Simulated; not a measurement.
A set of 12 reactions (group exchange), with CCSD(T)/CBS values in kJ/mol:

```
                                                                                    reaction     ΔE
`C[CH](C)[Ga]([CH3])[Cl]` + `[CH3][AlH][TeH]` → `C[CH2][AlH][TeH]` + `C[CH2][Ga]([CH3])[Cl]`   10.9
                                             `C[O][AlH][F]` + `CF` → `C[O][AlH][CH2]F` + H–F  213.4
                                     `BCSCF` + `F[CH2][SnH3]` → `[BH2][SnH2][CH2]F` + `CSCF`   11.9
                                 `C[O][Al]1[CH2][O]1` + `BN` → `N[BH][Al]1[CH2][O]1` + CH₃OH  134.1
                                     `[CH3][SnH3]` + `CCCCCCCS` → `SC[CH2][SnH3]` + `CCCCCC`   11.1
                                   `C=C[Se]CO` + `F[SiH](F)F` → `C=C[Se][Si](F)(F)F` + CH₃OH  -78.2
                                      `C[BH][GaH2]` + `CCCOCF` → `C[BH][GaH][CH3]` + `CCOCF`  -38.6
                        `F[CH]([GeH3])Br` + `F[SiH]1CS1` → `F[Si@H]1S[C@@H]1[GeH3]` + `FCBr`  -24.0
                        `[Cl][InH][GeH3]` + `CN[SiH3]` → `[SiH3]N[CH2][GeH3]` + `[Cl][InH2]`   80.6
                                 `N#[C][SnH2][F]` + `CCCC#N` → `C[CH2][SnH2][F]` + `N#CCC#N`   44.2
                                           `C[Si](C)(F)F` + GeH₄ → `C[Si](F)(F)[GeH3]` + CH₄    2.0
                                      `O=C[SiH2]CS` + `F[SiH3]` → `O=C[SiH2][SiH2]F` + CH₃SH    8.5
```

Program: an electronic-structure code. Geometries: PBE0-D4/def2-TZVP. ΔE: electronic, gas phase. CCSD(T)/CBS is the MP2 limit (def2-TZVPP, def2-QZVPP) plus CCSD(T) − MP2 in def2-TZVPP, frozen cores. This one scheme is used for every species. Functionals use def2-TZVPP. B3LYP here is the variant with VWN-RPA as its local correlation; programs differ in this. Elements past krypton have def2 core potentials. For Br, Ga, Ge, In, Se, Sn, Te outer-core shells are correlated without core-valence functions, which leaves a few kJ/mol of doubt a bond. Scalar relativity is left out up to krypton. One conformer a species, not always the lowest.

(1) Give the mean, mean absolute and largest difference (level minus CCSD(T)/CBS, kJ/mol) for: PBE-D4, PBE0-D4, ωB97M-V, B2PLYP, PBE, PBE0, B3LYP, HF/def2-TZVPP, MP2/def2-TZVPP, CCSD/def2-TZVPP, CCSD(T)/def2-TZVPP, HF/def2-QZVPP, HF/CBS(def2), MP2/CBS(def2). (Best estimate.)

The largest T1 diagnostic in the set is 0.017, for `N[BH][Al]1[CH2][O]1` (customary mark 0.02).

CCSD(T)/CBS is a level of theory with its own doubt, and the functionals carry their triple-zeta basis error, so these figures describe this set and don't rank the functionals.

## Answers

(1) The program gave:
```tsv
level	mean	mean absolute	largest
PBE-D4	-4.4	7.6	-23.5
PBE0-D4	-2.8	5.2	-14.9
ωB97M-V	1.6	3.1	8.4
B2PLYP	2.2	3.0	8.0
PBE	-3.7	8.2	-23.7
PBE0	-2.1	5.3	-15.1
B3LYP	1.4	4.4	-9.1
HF/def2-TZVPP	6.2	8.6	23.2
MP2/def2-TZVPP	2.3	4.0	10.2
CCSD/def2-TZVPP	1.5	2.6	4.7
CCSD(T)/def2-TZVPP	0.9	2.0	-5.4
HF/def2-QZVPP	6.8	9.0	25.5
HF/CBS(def2)	6.9	9.1	25.8
MP2/CBS(def2)	1.4	3.4	10.1
```

Wall times of runs on species here (2 to 24 atoms): PBE-D4/def2-TZVPP single point (47 runs), 0.2 to 8.5 s each on 2 to 4 threads, plus one NVIDIA H100 GPU for 6 of the runs; B97M-V/def2-TZVPP single point (32 runs), 0.45 to 23 s each on 2 to 4 threads, plus one NVIDIA H100 GPU for 3 of the runs; wB97M-V/def2-TZVPP single point (47 runs), 0.55 to 25 s each on 2 to 4 threads, plus one NVIDIA H100 GPU for 6 of the runs; MP2/def2-QZVPP single point (35 runs), 4.7 to 79 s each on 2 to 4 threads, plus one NVIDIA H100 GPU for 7 of the runs; PBE0-D4/def2-TZVP relaxation (47 runs), 0.76 s to 2.5 min each on 2 to 4 threads, plus one NVIDIA H100 GPU for 7 of the runs; PBE0-D4/def2-TZVP vibrational analysis (31 runs), 1.2 s to 8.1 min each on 2 to 4 threads, plus one NVIDIA H100 GPU for 2 of the runs. They ran on various AMD EPYC, Arm Neoverse and Intel Xeon processors (where recorded). Some hosts and some GPUs were shared, so the times are rough. The program was a development build.
